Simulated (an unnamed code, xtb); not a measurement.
# Ranking isomers of CH4FISi

3 gas-phase structures of CH4FISi, found in a search over its isomers (lower ones may exist). Each was relaxed with GFN2-xTB; where two conformers were screened, the lower at r2SCAN-D4/def2-SVP is listed:

A. `C[Si@@H](F)I`, a singlet
B. `F[SiH2]CI`, a singlet
C. `FC[SiH2]I`, a singlet

Q: Which do you expect lowest at r2SCAN-D4/def2-SVP, and how would the others follow?

A: Calculated order at r2SCAN-D4/def2-SVP: A (0.000), B (1.533), C (2.465) eV.

Energies above the lowest of each column, in eV; the last columns are at B3LYP-D3(BJ)/def2-SVP geometries and were run for some of them only (a dash: not run or not comparable):

```csv
structure,GFN2-xTB,HF/STO-3G,r2SCAN-D4/def2-SVP,B3LYP-D3(BJ)/def2-SVP,CCSD(T)/def2-SVP + ΔMP2/def2-TZVPP
A,0.000,0.000,0.000,0.000,0.000
B,1.290,1.582,1.533,1.424,1.394
C,1.839,1.145,2.465,–,–
```

Every level run on A puts it lowest or level with the lowest. Flexible structures stand in one conformer each, not always the lowest. Frequencies (B3LYP-D3(BJ)/def2-SVP) were run for A, B alone. Atoms past krypton carry core potentials in the def2 sets, without spin–orbit terms. ΔMP2 is the change of the MP2 energy from the smaller to the larger basis.

Programs: unnamed code, xtb 6.7.1.

Wall time of the runs with 8 atoms in the input: unnamed code (14 runs), 0.5 s to 2.2 min each. They ran on one thread of Arm Neoverse V2. Each time covers all that its run computed. The hosts were shared, so the times are rough. The unnamed code was a development build.
